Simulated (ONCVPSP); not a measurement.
Before and after: ONCV potential for curium (Cm)

| Item | Value |
| --- | --- |
| Element | curium |
| Generator | ONCVPSP 4.0.1 |
| Type | optimised norm-conserving Vanderbilt (ONCV) |
| Functional | PBE |
| Relativity | scalar-relativistic |
| Frozen core | [Xe] 4f14 5d10 |
| Valence charge | 18 |
| Reference configuration | 5f7 6s2 6p6 6d2 7s1 |
| Partial waves | 6s+7s: rc 2.15 bohr, ncon 4, nbas 8, qcut 5.4 1/bohr, 2 projectors; 6p: rc 1.75 bohr, ncon 3, nbas 7, qcut 4.4 1/bohr, 2 projectors, debl 2.5 Ha; 6d: rc 3.40 bohr, ncon 4, nbas 8, qcut 5.1 1/bohr, 2 projectors, debl 3.3 Ha; 5f: rc 1.45 bohr, ncon 3, nbas 8, qcut 13.8 1/bohr, 2 projectors, debl 0.6 Ha |
| Local potential | polynomial inside 1.20 bohr (lpopt 5, dvloc0 0 Ha) |
| Core correction | none |

Change: all radii scaled by about 0.95 (s 2.04, p 1.66, d 3.24, f 1.38 bohr); local potential polynomial inside 1.14 bohr (lpopt 5, dvloc0 0 Ha).

Cutoffs: the cutoffs (Ha) at which the residual kinetic energy of the hardest occupied pseudo-wave falls to 1 and 0.1 mHa per electron; they do not see the model core or the augmentation charge, which bear on the density cutoff. Errors are all-electron minus pseudo energies relative to the spin-unpolarised reference configuration.

Problem. How do hardness, ghosts and transferability respond?

Solution. The potential gets harder (61 Ha and 70 Ha → 63 Ha and 80 Ha); both files keep a bound ghost (s); the lowest positive-energy flag moves from p at 44.0 eV to p at 13.6 eV; of the 4 tests that both files solve, the error grows in 0 and shrinks in 1 by more than 15 % and 0.3 meV (median size 5.1 → 5.1 meV). A smaller radius makes the pseudo-wave follow the all-electron one further in, where it bends more sharply, so more plane waves are needed.

```tsv
quantity	base	changed
cutoff, loose	61 Ha	63 Ha
cutoff, tight	70 Ha	80 Ha
loose cutoff by channel	s 11 Ha, p 31 Ha, d 5.9 Ha, f 61 Ha	s 12 Ha, p 48 Ha, d 5.9 Ha, f 63 Ha
bound ghosts	s	s
GHOST(+) flags under 300 eV	p at 44.0 eV, d at 114.2 eV	p at 13.6 eV, d at 100.3 eV
error for 5f7 6s2 6p6 6d1 7s2, meV [ΔE -2.58 eV]	-2.4	-1.9
error for 5f7 6s2 6p6 6d1 7s1, meV [ΔE 4.57 eV]	-3.4	-3.2
error for 5f7 6s2 6p6 6d1 7s0, meV [ΔE 17.40 eV]	-6.9	-7.1
error for 5f6 6s2 6p6 6d1 7s2, meV [ΔE 9.98 eV]	+85	+73
```

 A true bound ghost makes a file unfit for plane-wave use even where its test errors are small: the radial tests pick states by their node count and pass the ghost by.

Of two timed runs behind this, the shorter needed 5 s of wall time and the longer 6.2 s, on one thread (processor not recorded).
